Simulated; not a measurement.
The numbers below are computed, except where a source is named.
Question: Species: Rn28+. Configuration: [Kr] 4d10 4f12. Code: a radial shooting solver on a logarithmic mesh with Libxc functionals. Model: scalar-relativistic Kohn-Sham, PBE, spin-polarised, spherical densities, finite nucleus; open shells are filled with parallel spins first (spin-orbit coupling, left out, can overturn this in heavy ions); Fermi nuclear charge, rms radius 5.6915 fm. Some entries of the table are withheld. Estimate them.

orbital  occ.  eigenvalue (Ry)  <r> (bohr)  <1/r> (bohr^-1)
1s down     1        -7305.310     0.01504            109.2
1s up       1        -7305.309     0.01504            109.2
2s up       1        -1380.192     0.06324            25.71
2s down     1        -1380.186     0.06324            25.71
2p up       3        -1180.198     0.05798            22.19
2p down     3        -1180.193     0.05798            22.19
3s up       1        -383.3710      0.1629            9.531
3s down     1        -383.2091      0.1629            9.534
3p up       3        -326.7374      0.1656            8.522
3p down     3        -326.5695      0.1656            8.526
3d up       5        -272.5139      0.1502            7.966
3d down     5        -272.3850      0.1501            7.969
4s up       1        -134.5121      0.3516            4.193
4s down     1        -134.2658      0.3517            4.191
4p up       3              (1)      0.3735            3.766
4p down     3              (2)      0.3737            3.763
4d up       5        -94.90783      0.3847            3.434
4d down     5        -94.67876      0.3849            3.430
4f up       7        -72.62134      0.3765            3.129
4f down     5        -72.36733      0.3771            3.126

Answer: 
(1) 4p up eigenvalue (Ry): -115.5858
(2) 4p down eigenvalue (Ry): -115.3534

The run behind this took 0.22 s on one thread (processor not recorded).
